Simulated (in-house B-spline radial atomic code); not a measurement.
Binding energies in Pu³⁵⁺

NIST's tabulated ground configuration is [Kr] 4d10 4f13; each binding energy is the energy of the ion with one electron taken from that subshell, relaxed, less that of the parent. All numbers are computed (Dirac-Hartree-Fock, average of configuration; Fermi nucleus of rms radius 5.8948 fm) with an all-electron radial atomic-structure program (B-spline basis), not measured. Energies include first-order Breit, QED and recoil terms.

```tsv
subshell	X-ray name	binding energy (eV)	-ε (eV)	relaxation (eV)
1s	K	122973	123853.6	87.0
2s	L1	24281.4	24438.7	45.5
2p1/2	L2	23439.4	23602.6	51.2
2p3/2	L3	19224.4	19332.4	45.0
3s	M1	7075.4	7119.8	19.9
3p1/2	M2	6695.3	6740.5	21.4
3p3/2	M3	5705.7	5736.9	18.2
3d3/2	M4	5113.1	5144.1	21.6
3d5/2	M5	4916.7	4944.0	20.5
4s	N1	2645.1	2656.2	4.3
4p1/2	N2	2471.9	2482.7	4.5
4p3/2	N3	2199.3	2206.0	3.4
4d3/2	N4	1923.7	1929.6	3.7
4d5/2	N5	1872.8	1877.6	3.4
4f	N6,7	1507	1511.4	4.1
```

Relaxation = -ε minus the binding energy without Breit, QED and recoil terms.

(1) What does it cost to remove both a 4s and a 4d3/2 electron?

(2) What does it cost to remove both a 3d5/2 and a 4p3/2 electron?

(3) What does it cost to remove both a 1s and a 3p3/2 electron?

## Answers

(1) 4634.2 eV, which is 65.33 eV more than the two single binding energies together.

(2) 7192.8 eV, which is 76.72 eV more than the two single binding energies together.

(3) 128870 eV, which is 187.8 eV more than the two single binding energies together.

Timing: 21 timed runs behind this needed 0.72 to 1 s of wall time each (median 0.75 s), on one thread (processor not recorded).
